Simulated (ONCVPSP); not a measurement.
## Hg (Z = 80): ONCV pseudisation with PBE, scalar-relativistic reference atom.

ONCVPSP 4.0.1 input, shortened (lines: element, Z, core and valence counts, functional; n l f; lmax; l rc ep ncon nbas qcut; lloc lpopt rc5 dvloc0; l nproj debl; icmod fcfact rcfact), PBE, scalar-relativistic:

```
  Hg 80.00   10    4        4      upf
    1    0    2.00
    2    0    2.00
    2    1    6.00
    3    0    2.00
    3    1    6.00
    3    2   10.00
    4    0    2.00
    4    1    6.00
    4    2   10.00
    4    3   14.00
    5    0    2.00
    5    1    6.00
    5    2   10.00
    6    0    2.00
    3
    0    1.60    0.00    4    8    8.50
    1    1.35    0.00    4    7   12.20
    2    2.20    0.00    4    8    7.10
    3    2.40    0.02    3    6    4.30
    4    5    1.00    0.00
    0    2    4.00
    1    2    3.30
    2    2    1.60
    3    2    2.80
    3    4.50    1.15
```

All-electron outer shells of the reference configuration (PBE, scalar-relativistic, ld1.x):

| shell | level (eV) | outermost node (bohr) | outermost maximum (bohr) |
| --- | --- | --- | --- |
| 5s | -118.18 | 0.47 | 0.82 |
| 4f | -95.89 | – | 0.37 |
| 5p | -66.52 | 0.51 | 0.93 |
| 5d | -9.86 | 0.55 | 1.17 |
| 6s | -6.82 | 1.08 | 2.21 |

Q: Is a potential produced?

A: No. ONCVPSP 4.0.1 stopped with "ERROR pspot: first pseudo wave function has node, program will stop": the optimised pseudo-wave of the first projector has a node, so the radial equation cannot be inverted for a potential. It happened in the f channel.

Run time: the ONCVPSP run behind this lasted 1.8 s of wall time on one thread (processor not recorded).
